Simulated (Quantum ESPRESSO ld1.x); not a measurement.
Results of a calculation; reference values are marked as such.
Question: Es5+, 94 electrons, occupied as [Rn] 5f8. Code: ld1.x of Quantum ESPRESSO 7.5. Model: Dirac Kohn-Sham, revPBE, spin-unpolarised, spherical densities, point nucleus; open shells fill j = l - 1/2 first. Some entries of the table are withheld. Estimate them.

orbital  occ.  eigenvalue (Ry)  <1/r> (bohr^-1)
1s1/2       2              (1)            142.0
2s1/2       2         -1967.59            36.48
2p1/2       2         -1900.53            36.29
2p3/2       4         -1492.08            24.82
3s1/2       2         -511.608            13.12
3p1/2       2         -481.370            12.99
3p3/2       4         -385.435            9.940
3d3/2       4         -339.476              (2)
3d5/2       6         -320.939              (3)
4s1/2       2         -139.321            5.622
4p1/2       2         -125.455            5.498
4p3/2       4         -99.5258            4.456
4d3/2       4         -78.0761              (4)
4d5/2       6         -73.4559              (5)
4f5/2       6         -45.2016              (6)
4f7/2       8         -43.9263              (7)
5s1/2       2         -35.6140            2.546
5p1/2       2              (8)            2.430
5p3/2       4              (9)            2.034
5d3/2       4         -15.0708            1.820
5d5/2       6         -14.0719            1.743
6s1/2       2         -8.71286             (10)
6p1/2       2         -6.92716           0.9955
6p3/2       4         -5.68605           0.8396
5f5/2       6         -5.01926            1.294
5f7/2       2         -4.86285            1.264

Answer: 
(1) 1s1/2 eigenvalue (Ry): -10219.3
(2) 3d3/2 <1/r> (bohr^-1): 9.844
(3) 3d5/2 <1/r> (bohr^-1): 9.283
(4) 4d3/2 <1/r> (bohr^-1): 4.282
(5) 4d5/2 <1/r> (bohr^-1): 4.085
(6) 4f5/2 <1/r> (bohr^-1): 3.844
(7) 4f7/2 <1/r> (bohr^-1): 3.770
(8) 5p1/2 eigenvalue (Ry): -29.9500
(9) 5p3/2 eigenvalue (Ry): -23.2750
(10) 6s1/2 <1/r> (bohr^-1): 1.100

Time and hardware: the run behind this took 0.99 s of wall time on one thread (processor not recorded).
